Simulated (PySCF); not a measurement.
**C₆ coefficients of unlike pairs at UHF**

Calculated with PySCF 2.14 from the dipole response of each species, C₆(A,B) = (3/π) ∫ α_A(iu) α_B(iu) du, in atomic units, from isotropic polarisabilities. For ions this is the dispersion term alone; charge-induced terms of lower order in 1/R come first.

```
species                configuration                                                                                   basis      relativity  α (bohr³)  C₆ (like pair)
    In⁻       [Kr] 4d10 5s2 5p2 (3P)  aug-cc-pVTZ-PP with one added diffuse shell each of d, f type with ECP28MDF (6s5p5d3f)  core potential      506.5           11270
    Te⁺       [Kr] 4d10 5s2 5p3 (4S)                                                 aug-cc-pVTZ-PP with ECP28MDF (6s5p4d2f)  core potential      22.40           185.3
    At⁺  [Xe] 4f14 5d10 6s2 6p4 (3P)      aug-cc-pwCVTZ-DK3 with one added diffuse shell each of s, d, f type (12s10p9d6f1g)   spin-free X2C      23.58           236.4
     Fe            [Ar] 3d6 4s2 (5D)                                                                 dyall-av2z (16s12p7d2f)            none      85.59           822.8
```

(1) Estimate C₆ for Fe with Te⁺.

No spin-orbit coupling is included, so At⁺, close to jj coupling, stand for model states.

The other pairs:

```csv
pair,C₆
"Fe, At⁺",375.1
"Te⁺, In⁻",1001
"At⁺, Te⁺",208.3
"Fe, In⁻",2813
"At⁺, In⁻",1075
```

Answers

(1) The integral gives 344.0. The combination rule 2 C_A C_B / (C_A α_B/α_A + C_B α_A/α_B) gives 330.2 and the geometric mean 390.5.
